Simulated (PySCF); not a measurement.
# Structure from NMR data

An unknown has the formula C$_{4}$H$_{10}$FNSi$_{3}$. Its calculated NMR data are:

¹H NMR (300 MHz, computed): δ 5.66 (m, 1H), 4.64 (m, 1H), 4.26 (m, 1H), 4.23 (m, 1H), 4.23 (m, 1H), 4.10 (m, 1H), 4.03 (m, 1H), 2.11 (m, 1H), 1.94 (m, 1H), 1.26 (m, 1H).

¹³C{¹H} NMR (computed): δ 126.7 (C), 82.0 (CH), 14.0 (CH2), 6.9 (CH).

Theoretical values (PySCF): structure optimised with GFN2-xTB, shieldings: GIAO PBE0/pcSseg-1. Relativity neglected, isolated molecule, single conformer.

δ = σ(ref) − σ, references computed at the same level: ¹H, ¹³C vs TMS.

Problem. Deduce the structure.

Solution. 
The formula gives 3 degrees of unsaturation (1 ring in the answer). 4 carbon signals for 4 carbons: no two carbons are equivalent. Carbon types of the structure: 1 × C, 2 × CH, 1 × CH2, leaving 6 H on heteroatoms. δC 126.7: nitrile carbon; C≡N carbons fall here, among the sp2 signals but without a proton. δC 82.0: sp3 CH bonded to F and 2 Si; pulled downfield by the heteroatom. δC 14.0: sp3 CH2 bonded to Si. δC 6.9: sp3 CH bonded to Si, α to a nitrile; an electropositive neighbour leaves it electron-rich and shielded. δH 5.66: hydrogen on an sp3 CH bonded to F and 2 Si; its carbon carries F, which withdraws density. δH 4.26, 4.23, 4.10, 4.03: hydrogen on a silicon bonded to C, Si, in a 6-membered ring. δH 1.94, 1.26: hydrogen on an sp3 CH2 bonded to Si.

Structure: `C1[C@@H](C#N)[SiH2][C@H](F)[SiH2][SiH2]1`.

The data come from this structure; uniqueness wasn't tested.

Splittings by ¹⁹F in the carbon and heteronuclear signals aren't shown, as no couplings were computed. Shifts are as computed. Against solution values, carbons near 30 ppm lie about +3 ppm off and those near 130 ppm about +5 ppm. Of 1211 compounds with measured shifts, 218 miss one by over three times the rms of a fit or turn the order of signals round; such compounds aren't used in these exercises. Multiplicities follow the n + 1 count of equivalent neighbours, as no J values were calculated; m marks all less simple cases, F and P coupling included.

Timing: the PBE0/pcSseg-1 NMR shielding run behind this (19 atoms in its input) took 61 s on one thread of Arm Neoverse V1, with a peak memory of 0.99 GiB. The host was shared with other jobs, which can slow a run.
